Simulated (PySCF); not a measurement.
C6H13, charge +1, singlet, geometry from GFN2-xTB (a state made from the parent by changing its charge). Base run: PySCF with DF-HF/STO-3G.

The PySCF input:
```python
from pyscf import gto, scf

mol = gto.M(
    atom='''
C    -2.685538    0.327472    0.074891
C    -1.407927    0.385069   -0.626754
C    -0.442598   -0.672735   -0.609715
C     0.201686    0.235090    0.503844
C     1.678578    0.520590    0.206641
C     2.516767   -0.746113    0.310227
H    -2.708402   -0.418076    0.866744
H    -3.418940    0.020979   -0.682035
H    -3.022973    1.294269    0.444776
H    -1.250557    1.211060   -1.313219
H     0.201879   -0.770171   -1.475906
H    -0.768642   -1.635426   -0.232993
H     0.051037   -0.264515    1.461451
H    -0.290437    1.223694    0.607116
H     1.787640    0.964506   -0.783639
H     2.034034    1.249824    0.936905
H     2.234656   -1.484165   -0.435311
H     2.422710   -1.193132    1.296313
H     3.562188   -0.495088    0.154993
''',
    basis='sto-3g',
    charge=1,
    spin=0,
    verbose=4,
)

mf = scf.RHF(mol)
mf = mf.density_fit(auxbasis='def2-universal-jkfit')
mf.kernel()
```

The base run was repeated with changes; each row names its change, and settings that it needs were set with it.

| change | basis functions | E (Eh) | HOMO (eV) | HOMO-LUMO gap (eV) |
|---|---|---|---|---|
| base | 43 | -231.76173 | -16.54 | 14.97 |
| basis = LANL2DZ | 80 | -234.40740 | -17.06 | 14.06 |
| basis = def2-SV(P) | 110 | -234.27888 | -17.32 | 14.38 |
| basis = 6-31G* | 110 | -234.48529 | -17.17 | 14.43 |
| basis = 6-31+G* | 134 | -234.48646 | -17.19 | 14.27 |
| basis = cc-pVDZ | 149 | -234.50540 | -17.14 | 14.44 |
| basis = pc-1 | 149 | -234.42311 | -17.24 | 14.31 |
| basis = def2-SVP | 149 | -234.31939 | -17.23 | 14.40 |
| basis = pcseg-1 | 149 | -234.41979 | -17.23 | 14.32 |
| basis = 6-31G** | 149 | -234.50819 | -17.14 | 14.43 |
| basis = 6-311G** | 186 | -234.54696 | -17.16 | 14.43 |
| basis = 6-311++G** | 223 | -234.54816 | -17.16 | 14.31 |
| basis = def2-SVPD | 224 | -234.32953 | -17.21 | 14.38 |

Totals compare only among sets that treat the same electrons; sets with core potentials leave the core out.
